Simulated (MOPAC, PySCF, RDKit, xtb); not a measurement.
Dimer: NH3 (SMILES N) (first 4 atoms) with CHF3 (SMILES FC(F)F); geometry from B3LYP-D3(BJ)/def2-TZVP, rigid monomers moved along the line of their centres of mass till N1···H9 is 3.17 Å.
(charge 0, multiplicity 1):
```xyz
9

N     -0.07332    -0.09998     0.02945
H      0.71955    -0.60630    -0.34933
H     -0.91135    -0.58100    -0.27843
H     -0.07790     0.81735    -0.40295
F      1.32171     0.53358     4.69326
C      0.09863     0.15625     4.27735
F     -0.79106     1.05306     4.74157
F     -0.18103    -1.03361     4.84071
H      0.05789     0.09252     3.18791
```

Interaction energies are E(AB) − E(A) − E(B) at the monomers' geometry in the complex; basis-set methods are counterpoise corrected.

Rows in 6-31G* carry no dispersion term and start afresh at each structure (6-31G* with six Cartesian d functions). The state that PM3 reach isn't checked.

Run with MOPAC for PM3 (differences of heats of formation); PySCF for 6-31G* rows; RDKit for the force fields; xtb for the GFN methods. Each number belongs to the level named beside it.

### Question
One of these levels gives -1.27 kcal/mol for the interaction energy. Which?
(A) PM3
(B) GFN1-xTB
(C) MMFF94
(D) HF/6-31G*

### Answer
A, PM3. The others give -2.43 (MMFF94), -1.67 (GFN1-xTB), -2.87 (HF/6-31G*)
